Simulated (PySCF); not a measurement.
# Computed properties of (Z)-1,3,3-trifluoroprop-1-ene (C3H3F3), SMILES F/C=C\C(F)F

C3H3F3, SMILES F/C=C\C(F)F. Geometry optimised at PBE0-D3(BJ)/def2-SVP. The values are those of a single conformer. All values are computed for the isolated molecule unless a solvent is named; none is compared with measurement here.

**Structure.** The optimised structure has Cs symmetry. All 21 harmonic modes at PBE0-D3(BJ)/def2-SVP (PySCF) are real, so it is a minimum. With heavy atoms numbered as in [F:1]/[CH:2]=[CH:3]\[CH:4]([F:5])[F:6], the shortest bond between them is F1–C2 at 1.327 Å and the longest C3–C4 at 1.488 Å.

**Vibrations.** The strongest infrared lines (harmonic, unscaled, degenerate partners summed) lie at 1143 cm⁻¹ (228 km/mol, C 57 %, F 33 %, H 10 %), 1162 cm⁻¹ (144 km/mol, C 47 %, H 37 %, F 16 %), 1790 cm⁻¹ (124 km/mol, C 93 %). The softest mode is at 54 cm⁻¹ and the zero-point energy is 37.0 kcal/mol.

**Electronic structure.** M06-2X/def2-TZVP (PySCF) places the frontier levels at -9.64 and 0.45 eV, a gap of 10.09 eV, and gives a dipole moment of 2.30 D and a mean polarisability of 37.2 bohr³. PBE/def2-TZVP (PySCF) at the same geometry gives -6.97 and -1.52 eV, so its gap is 4.64 eV narrower. An orbital gap is neither the optical nor the fundamental gap.

**Excitations.** TDA-PBE0/def2-SVPD (PySCF) has S1 at 7.67 eV (162 nm, f = 0.028, weak); the most intense of the 10 singlets computed lies at 8.02 eV (f = 0.50). T1 (TDA) is at 4.36 eV, 3.31 eV under S1. TDA-PBE/def2-SVPD (PySCF) puts S1 at 6.63 eV. No vertical singlet excitation falls in the visible range (under 3.1 eV).

**NMR.** GIAO shifts at B3LYP/pcSseg-1 (PySCF) (non-relativistic, atoms alike by connectivity averaged): ¹³C from 115.3 to 164.3 ppm against TMS; ¹H from 5.4 to 7.0 ppm against TMS; ¹⁹F from -136.8 to -125.9 ppm against CFCl3.

**Solvation.** SMD-ωB97X/def2-SVP (PySCF) gives -0.7 kcal/mol in water, -2.2 kcal/mol in toluene, -3.5 kcal/mol in chloroform (1 M in both phases, gas-phase geometry); of these solvents chloroform holds the molecule best.
